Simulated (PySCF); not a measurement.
## Distorted geometries of ThO2

ThO2 (singlet). PySCF 2.14.0, RKS PBE0, Th Stuttgart RSC 1997 with ECP60, O def2-SVP; non-relativistic Hamiltonian with scalar-relativistic core potentials where named; density fitting; no spin-orbit coupling. Relaxed geometry:

```xyz
3

Th    0.0276    0.4884    0.0000
O    -0.0270   -0.4766    1.6231
O    -0.0270   -0.4766   -1.6231
```

Question: Order these distorted geometries by energy above the relaxed one, lowest first.
A.
```xyz
3

Th   -0.0992    0.3383    0.1332
O    -0.1156   -0.4722    1.4110
O     0.1885   -0.3308   -1.5442
```
B.
```xyz
3

Th    0.1471    0.5399    0.2515
O    -0.2512   -0.3779    1.5684
O     0.0778   -0.6268   -1.8198
```
C.
```xyz
3

Th    0.0933    0.4100   -0.0196
O    -0.0740   -0.5135    1.7031
O    -0.0457   -0.3613   -1.6835
```

Answer: C (0.14 eV), B (3.49 eV), A (4.79 eV).

Question: Which forces (eV/Å) act in the one that lies 4.79 eV up?

Answer: 
```
Th   -0.17  18.83 -24.65
O    -0.38 -17.61  27.99
O     0.55  -1.22  -3.34
```
Forces carry noise of the integration grid, about 0.01 to 0.03 eV/Å.

Cost: 4 timed runs behind this (inputs of 3 atoms) took 5 to 52 s of wall time each, on 2 threads of Intel Xeon Platinum 8375C (Ice Lake). The hosts were shared, so the times are rough.
